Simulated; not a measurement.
Geometry (Å), basis def2-TZVP:
```xyz
4

Bi     0.00000     0.00000     0.00000
F     -1.73298    -1.14049     0.05548
F     -0.05354     1.99694     0.56246
F      1.78652    -0.85645    -0.61793
```

Output of a run of the program:

```
WARN dft: RAYON_NUM_THREADS=1 ignored (pool sized by the plan → 1); use --threads N
Functional definition: PBE0
integrals: 0.05 GiB planned
873 factors; their error is unknown
mean field: 0.66 GiB planned
mean field evaluation 1: about -13980.8922 eV, gradient 3.9e1 eV
mean field evaluation 2: about -13967.4173 eV, gradient 7.8e1 eV
mean field evaluation 4: about -13985.6972 eV, gradient 5.8e-1 eV
mean field evaluation 8: about -13985.6954 eV, gradient 1.7e-1 eV
mean field evaluation 16: about -13985.8088 eV, gradient 3.3e-5 eV
mean field -13985.80882420 eV, -513.9689943675 hartree, gradient 3.3e-5 eV, S^2 2.015478; 0 other end points of the search recorded, 0 dependent functions left out
reference -13985.80885399 eV, -513.9689954624 hartree; 26, 24 occupied and 117, 119 virtual orbitals, 873 factors
Total energy: -13985.80885399 eV, -513.9689954624 hartree
```

### Question
Write an input that produces this run.

### Answer
The run is a single point on the triplet of BiF₃ at a planar (D3h) geometry, not the molecule's ground state, which is a pyramidal closed-shell singlet. One answer among several that fit:
Input:
```yaml
crystal:
  periodic: [false, false, false]
  atoms:
    - {symbol: Bi, position_ang: [0.00000000, -0.00000000, 0.00000000]}
    - {symbol: F, position_ang: [-1.73297608, -1.14048650, 0.05547693]}
    - {symbol: F, position_ang: [-0.05353946, 1.99693961, 0.56245796]}
    - {symbol: F, position_ang: [1.78651554, -0.85645311, -0.61793489]}
basis:
  gaussian:
    orbitals: def2-TZVP
hamiltonian:
  xc: {name: PBE0}
magnetization: {spin_polarized: true, initial_magnetization: 2}
```
